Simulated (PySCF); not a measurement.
PySCF input file for B3H5N3, SMILES [B]1NBNBN1, multiplicity 2, M06-2X/def2-TZVP. Coordinates come from a PBE0-D3(BJ)/def2-SVP optimisation. The isomer is the one that the SMILES or the coordinates give; other isomers of the formula were not compared.

```python
import numpy as np
from pyscf import gto, scf, dft, lo
from pyscf.data import radii
from pyscf.prop.polarizability import uks as pol

mol = gto.M(
    atom='''
    B     0.00000000    0.00000001    1.48465732
    N     0.00000000   -1.22734299    0.77307000
    B     0.00000000   -1.25455966   -0.65745462
    N     0.00000000   -0.00000001   -1.33674701
    B     0.00000000    1.25455964   -0.65745463
    N     0.00000000    1.22734300    0.77306999
    H     0.00000000   -2.10230071    1.28063890
    H     0.00000000   -2.30061662   -1.26381560
    H     0.00000000   -0.00000001   -2.34813774
    H     0.00000000    2.30061659   -1.26381563
    H     0.00000000    2.10230073    1.28063888
    ''',
    basis='def2-TZVP',
    charge=0,
    spin=1,
    max_memory=1600,
    verbose=4,
)
mf = dft.UKS(mol, xc='m06-2x').density_fit(auxbasis='def2-universal-jkfit')
mf.grids.level = 4
mf.conv_tol = 1e-10
mf.max_cycle = 100
mf.kernel()
fine, coarse = mf.grids, dft.Grids(mol).set(level=1).build(with_non0tab=True)
for _ in range(3):  # follow internal instabilities
    mf.grids = coarse
    mo, _, stable, _ = mf.stability(return_status=True, nroots=4)
    mf.grids = fine
    if stable:
        break
    mf.kernel(mf.make_rdm1(mo, mf.mo_occ))
mf.analyze()

# [left out here: the lines that compute and print the populations, bond orders and multipoles]
```

Output:

```
[...]
spin density of  8 H =      0.00101
spin density of  9 H =      0.00177
spin density of  10 H =      0.00224
 ** Mulliken pop alpha/beta on meta-lowdin orthogonal AOs **
 ** Mulliken pop       alpha | beta **
pop of  0 B 1s        0.99992 | 0.99984
pop of  0 B 2s        0.60375 | 0.30580
pop of  0 B 3s        0.00789 | 0.00123
pop of  0 B 4s        0.00031 | 0.00017
pop of  0 B 5s        0.00041 | 0.00034
pop of  0 B 2px       0.25327 | 0.21322
pop of  0 B 2py       0.34910 | 0.34043
pop of  0 B 2pz       0.70019 | 0.09528
pop of  0 B 3px       0.00065 | 0.00035
pop of  0 B 3py       0.00496 | 0.00448
pop of  0 B 3pz       0.00508 | 0.00159
pop of  0 B 4px       0.00009 | 0.00022
pop of  0 B 4py       0.00103 | 0.00107
pop of  0 B 4pz       0.00068 | 0.00023
pop of  0 B 3dxy      0.00299 | 0.00283
pop of  0 B 3dyz      0.00127 | 0.00147
pop of  0 B 3dz^2     0.00024 | 0.00018
pop of  0 B 3dxz      0.00096 | 0.00132
pop of  0 B 3dx2-y2    0.00153 | 0.00066
pop of  0 B 4dxy      0.00006 | 0.00010
pop of  0 B 4dyz      0.00011 | 0.00006
pop of  0 B 4dz^2     0.00013 | 0.00023
pop of  0 B 4dxz      0.00001 | 0.00000
pop of  0 B 4dx2-y2    0.00021 | 0.00014
pop of  0 B 4f-3      0.00014 | 0.00014
pop of  0 B 4f-2      0.00001 | 0.00000
pop of  0 B 4f-1      0.00009 | 0.00009
pop of  0 B 4f+0      0.00004 | 0.00001
pop of  0 B 4f+1      0.00001 | 0.00001
pop of  0 B 4f+2      0.00013 | 0.00010
pop of  0 B 4f+3      0.00009 | 0.00009
pop of  1 N 1s        0.99998 | 0.99998
pop of  1 N 2s        0.60712 | 0.60609
pop of  1 N 3s        0.00073 | 0.00065
pop of  1 N 4s        0.00058 | 0.00041
pop of  1 N 5s        0.00001 | 0.00000
pop of  1 N 2px       0.75094 | 0.76842
pop of  1 N 2py       0.64477 | 0.64634
pop of  1 N 2pz       0.66501 | 0.65759
pop of  1 N 3px       0.00389 | 0.00421
pop of  1 N 3py       0.00071 | 0.00066
pop of  1 N 3pz       0.00061 | 0.00045
pop of  1 N 4px       0.00005 | 0.00004
pop of  1 N 4py       0.00038 | 0.00031
pop of  1 N 4pz       0.00028 | 0.00020
pop of  1 N 3dxy      0.00004 | 0.00004
pop of  1 N 3dyz      0.00029 | 0.00028
pop of  1 N 3dz^2     0.00048 | 0.00046
pop of  1 N 3dxz      0.00001 | 0.00002
pop of  1 N 3dx2-y2    0.00124 | 0.00102
pop of  1 N 4dxy      0.00002 | 0.00003
pop of  1 N 4dyz      0.00017 | 0.00013
pop of  1 N 4dz^2     0.00015 | 0.00006
pop of  1 N 4dxz      0.00004 | 0.00004
pop of  1 N 4dx2-y2    0.00009 | 0.00009
pop of  1 N 4f-3      0.00022 | 0.00020
pop of  1 N 4f-2      0.00001 | 0.00000
pop of  1 N 4f-1      0.00004 | 0.00002
pop of  1 N 4f+0      0.00037 | 0.00036
pop of  1 N 4f+1      0.00007 | 0.00007
pop of  1 N 4f+2      0.00034 | 0.00031
pop of  1 N 4f+3      0.00011 | 0.00011
pop of  2 B 1s        0.99989 | 0.99989
pop of  2 B 2s        0.39590 | 0.38918
pop of  2 B 3s        0.00208 | 0.00164
pop of  2 B 4s        0.00021 | 0.00013
pop of  2 B 5s        0.00038 | 0.00027
pop of  2 B 2px       0.23062 | 0.22903
pop of  2 B 2py       0.42373 | 0.42348
pop of  2 B 2pz       0.37735 | 0.35959
pop of  2 B 3px       0.00043 | 0.00040
pop of  2 B 3py       0.00345 | 0.00316
pop of  2 B 3pz       0.00406 | 0.00400
pop of  2 B 4px       0.00011 | 0.00010
pop of  2 B 4py       0.00048 | 0.00038
pop of  2 B 4pz       0.00082 | 0.00061
pop of  2 B 3dxy      0.00146 | 0.00145
pop of  2 B 3dyz      0.00062 | 0.00063
pop of  2 B 3dz^2     0.00092 | 0.00093
pop of  2 B 3dxz      0.00231 | 0.00248
pop of  2 B 3dx2-y2    0.00082 | 0.00078
pop of  2 B 4dxy      0.00003 | 0.00002
pop of  2 B 4dyz      0.00030 | 0.00026
pop of  2 B 4dz^2     0.00014 | 0.00011
pop of  2 B 4dxz      0.00006 | 0.00008
pop of  2 B 4dx2-y2    0.00012 | 0.00010
pop of  2 B 4f-3      0.00017 | 0.00017
pop of  2 B 4f-2      0.00001 | 0.00001
pop of  2 B 4f-1      0.00008 | 0.00008
pop of  2 B 4f+0      0.00009 | 0.00008
pop of  2 B 4f+1      0.00005 | 0.00005
pop of  2 B 4f+2      0.00015 | 0.00015
pop of  2 B 4f+3      0.00007 | 0.00007
pop of  3 N 1s        0.99998 | 0.99998
pop of  3 N 2s        0.60652 | 0.60681
pop of  3 N 3s        0.00068 | 0.00064
pop of  3 N 4s        0.00043 | 0.00038
pop of  3 N 5s        0.00001 | 0.00000
pop of  3 N 2px       0.75516 | 0.76224
pop of  3 N 2py       0.67587 | 0.67655
pop of  3 N 2pz       0.63218 | 0.63240
pop of  3 N 3px       0.00412 | 0.00428
pop of  3 N 3py       0.00054 | 0.00054
pop of  3 N 3pz       0.00074 | 0.00073
pop of  3 N 4px       0.00004 | 0.00004
pop of  3 N 4py       0.00018 | 0.00018
pop of  3 N 4pz       0.00035 | 0.00033
pop of  3 N 3dxy      0.00000 | 0.00000
pop of  3 N 3dyz      0.00025 | 0.00025
pop of  3 N 3dz^2     0.00057 | 0.00056
pop of  3 N 3dxz      0.00005 | 0.00005
pop of  3 N 3dx2-y2    0.00102 | 0.00098
pop of  3 N 4dxy      0.00005 | 0.00005
pop of  3 N 4dyz      0.00008 | 0.00007
pop of  3 N 4dz^2     0.00015 | 0.00012
pop of  3 N 4dxz      0.00002 | 0.00002
pop of  3 N 4dx2-y2    0.00014 | 0.00013
pop of  3 N 4f-3      0.00019 | 0.00019
pop of  3 N 4f-2      0.00000 | 0.00000
pop of  3 N 4f-1      0.00000 | 0.00000
pop of  3 N 4f+0      0.00039 | 0.00039
pop of  3 N 4f+1      0.00005 | 0.00005
pop of  3 N 4f+2      0.00030 | 0.00029
pop of  3 N 4f+3      0.00013 | 0.00013
pop of  4 B 1s        0.99989 | 0.99989
pop of  4 B 2s        0.39590 | 0.38918
pop of  4 B 3s        0.00208 | 0.00164
pop of  4 B 4s        0.00021 | 0.00013
pop of  4 B 5s        0.00038 | 0.00027
pop of  4 B 2px       0.23062 | 0.22903
pop of  4 B 2py       0.42373 | 0.42348
pop of  4 B 2pz       0.37735 | 0.35959
pop of  4 B 3px       0.00043 | 0.00040
pop of  4 B 3py       0.00345 | 0.00316
pop of  4 B 3pz       0.00406 | 0.00400
pop of  4 B 4px       0.00011 | 0.00010
pop of  4 B 4py       0.00048 | 0.00038
pop of  4 B 4pz       0.00082 | 0.00061
pop of  4 B 3dxy      0.00146 | 0.00145
pop of  4 B 3dyz      0.00062 | 0.00063
pop of  4 B 3dz^2     0.00092 | 0.00093
pop of  4 B 3dxz      0.00231 | 0.00248
pop of  4 B 3dx2-y2    0.00082 | 0.00078
pop of  4 B 4dxy      0.00003 | 0.00002
pop of  4 B 4dyz      0.00030 | 0.00026
pop of  4 B 4dz^2     0.00014 | 0.00011
pop of  4 B 4dxz      0.00006 | 0.00008
pop of  4 B 4dx2-y2    0.00012 | 0.00010
pop of  4 B 4f-3      0.00017 | 0.00017
pop of  4 B 4f-2      0.00001 | 0.00001
pop of  4 B 4f-1      0.00008 | 0.00008
pop of  4 B 4f+0      0.00009 | 0.00008
pop of  4 B 4f+1      0.00005 | 0.00005
pop of  4 B 4f+2      0.00015 | 0.00015
pop of  4 B 4f+3      0.00007 | 0.00007
pop of  5 N 1s        0.99998 | 0.99998
pop of  5 N 2s        0.60712 | 0.60609
pop of  5 N 3s        0.00073 | 0.00065
pop of  5 N 4s        0.00058 | 0.00041
pop of  5 N 5s        0.00001 | 0.00000
pop of  5 N 2px       0.75094 | 0.76842
pop of  5 N 2py       0.64477 | 0.64634
pop of  5 N 2pz       0.66501 | 0.65759
pop of  5 N 3px       0.00389 | 0.00421
pop of  5 N 3py       0.00071 | 0.00066
pop of  5 N 3pz       0.00061 | 0.00045
pop of  5 N 4px       0.00005 | 0.00004
pop of  5 N 4py       0.00038 | 0.00031
pop of  5 N 4pz       0.00028 | 0.00020
pop of  5 N 3dxy      0.00004 | 0.00004
pop of  5 N 3dyz      0.00029 | 0.00028
pop of  5 N 3dz^2     0.00048 | 0.00046
pop of  5 N 3dxz      0.00001 | 0.00002
pop of  5 N 3dx2-y2    0.00124 | 0.00102
pop of  5 N 4dxy      0.00002 | 0.00003
pop of  5 N 4dyz      0.00017 | 0.00013
pop of  5 N 4dz^2     0.00015 | 0.00006
pop of  5 N 4dxz      0.00004 | 0.00004
pop of  5 N 4dx2-y2    0.00009 | 0.00009
pop of  5 N 4f-3      0.00022 | 0.00020
pop of  5 N 4f-2      0.00001 | 0.00000
pop of  5 N 4f-1      0.00004 | 0.00002
pop of  5 N 4f+0      0.00037 | 0.00036
pop of  5 N 4f+1      0.00007 | 0.00007
pop of  5 N 4f+2      0.00034 | 0.00031
pop of  5 N 4f+3      0.00011 | 0.00011
pop of  6 H 1s        0.36877 | 0.36674
pop of  6 H 2s        0.00287 | 0.00267
pop of  6 H 3s        0.00201 | 0.00195
pop of  6 H 2px       0.00050 | 0.00054
pop of  6 H 2py       0.00022 | 0.00023
pop of  6 H 2pz       0.00011 | 0.00011
pop of  7 H 1s        0.50115 | 0.49940
pop of  7 H 2s        0.00162 | 0.00161
pop of  7 H 3s        0.00048 | 0.00047
pop of  7 H 2px       0.00002 | 0.00002
pop of  7 H 2py       0.00045 | 0.00045
pop of  7 H 2pz       0.00019 | 0.00019
pop of  8 H 1s        0.37078 | 0.36987
pop of  8 H 2s        0.00276 | 0.00266
pop of  8 H 3s        0.00195 | 0.00194
pop of  8 H 2px       0.00053 | 0.00054
pop of  8 H 2py       0.00003 | 0.00003
pop of  8 H 2pz       0.00031 | 0.00031
pop of  9 H 1s        0.50115 | 0.49940
pop of  9 H 2s        0.00162 | 0.00161
pop of  9 H 3s        0.00048 | 0.00047
pop of  9 H 2px       0.00002 | 0.00002
pop of  9 H 2py       0.00045 | 0.00045
pop of  9 H 2pz       0.00019 | 0.00019
pop of  10 H 1s        0.36877 | 0.36674
pop of  10 H 2s        0.00287 | 0.00267
pop of  10 H 3s        0.00201 | 0.00195
pop of  10 H 2px       0.00050 | 0.00054
pop of  10 H 2py       0.00022 | 0.00023
pop of  10 H 2pz       0.00011 | 0.00011
In total            21.00000 | 20.00000
 [note: PySCF takes these on meta-Lowdin orbitals]
 ** Mulliken atomic charges   ( Nelec_alpha | Nelec_beta ) **
charge of  0B =      0.09299  (     2.93533      1.97168 )
charge of  1N =     -0.36740  (     3.67878      3.68862 )
charge of  2B =      0.13379  (     2.44691      2.41929 )
charge of  3N =     -0.36858  (     3.68018      3.68840 )
charge of  4B =      0.13379  (     2.44691      2.41929 )
charge of  5N =     -0.36740  (     3.67878      3.68862 )
charge of  6H =      0.25329  (     0.37447      0.37223 )
charge of  7H =     -0.00604  (     0.50390      0.50213 )
charge of  8H =      0.24829  (     0.37636      0.37535 )
charge of  9H =     -0.00604  (     0.50390      0.50213 )
charge of  10H =      0.25329  (     0.37447      0.37223 )
Dipole moment(X, Y, Z, Debye):  0.00000, -0.00000, -0.61536
Mulliken charges [ 0.0786 -0.3636  0.1259 -0.3829  0.1259 -0.3636  0.2562  0.0106  0.2461
  0.0106  0.2562] spin [ 1.0032e+00 -3.6700e-02  3.4700e-02 -9.6000e-03  3.4700e-02 -3.6700e-02
  1.8000e-03  3.0000e-03  9.0000e-04  3.0000e-03  1.8000e-03]
lowdin charges [-0.4693  0.243  -0.532   0.2522 -0.532   0.243   0.2228  0.0632  0.2229
  0.0632  0.2228] spin [ 8.311e-01  5.470e-02  2.490e-02 -4.900e-03  2.490e-02  5.470e-02
  5.900e-03  1.100e-03  4.000e-04  1.100e-03  5.900e-03]
meta_lowdin charges [ 0.093  -0.3674  0.1338 -0.3686  0.1338 -0.3674  0.2533 -0.006   0.2483
 -0.006   0.2533] spin [ 0.9636 -0.0098  0.0276 -0.0082  0.0276 -0.0098  0.0022  0.0018  0.001
  0.0018  0.0022]
bond order B1-N2: Mayer 1.230, Wiberg (Lowdin) 1.610
bond order B1-B3: Mayer 0.082, Wiberg (Lowdin) 0.362
bond order N2-B3: Mayer 1.196, Wiberg (Lowdin) 1.509
bond order N2-N4: Mayer -0.001, Wiberg (Lowdin) 0.102
bond order B3-N4: Mayer 1.219, Wiberg (Lowdin) 1.527
bond order B1-B5: Mayer 0.082, Wiberg (Lowdin) 0.362
bond order B3-B5: Mayer 0.047, Wiberg (Lowdin) 0.334
bond order N4-B5: Mayer 1.219, Wiberg (Lowdin) 1.527
bond order B1-N6: Mayer 1.230, Wiberg (Lowdin) 1.610
bond order N2-N6: Mayer -0.003, Wiberg (Lowdin) 0.109
bond order N4-N6: Mayer -0.001, Wiberg (Lowdin) 0.102
bond order B5-N6: Mayer 1.196, Wiberg (Lowdin) 1.509
bond order B1-H7: Mayer -0.006, Wiberg (Lowdin) 0.124
bond order N2-H7: Mayer 0.912, Wiberg (Lowdin) 0.798
bond order B3-H7: Mayer 0.005, Wiberg (Lowdin) 0.118
bond order B3-H8: Mayer 0.992, Wiberg (Lowdin) 0.880
bond order B3-H9: Mayer 0.008, Wiberg (Lowdin) 0.120
bond order N4-H9: Mayer 0.913, Wiberg (Lowdin) 0.796
bond order B5-H9: Mayer 0.008, Wiberg (Lowdin) 0.120
bond order B5-H10: Mayer 0.992, Wiberg (Lowdin) 0.880
bond order B1-H11: Mayer -0.006, Wiberg (Lowdin) 0.124
bond order B5-H11: Mayer 0.005, Wiberg (Lowdin) 0.118
bond order N6-H11: Mayer 0.912, Wiberg (Lowdin) 0.798
dipole / D [ 0.     -0.     -0.6154] traceless quadrupole (Buckingham) / D A [[-4.0589  0.     -0.    ]
 [ 0.      3.8165  0.    ]
 [-0.      0.      0.2424]]
ESP charges [-0.2532 -0.1185  0.131  -0.3181  0.131  -0.1185  0.228  -0.0847  0.2599
 -0.0847  0.228 ]
Isotropic polarizability 60.6042900444
Polarizability anisotropy 24.9325162203
```

The calculation finished and met its thresholds.

Cost: roughly 15 core-minutes.
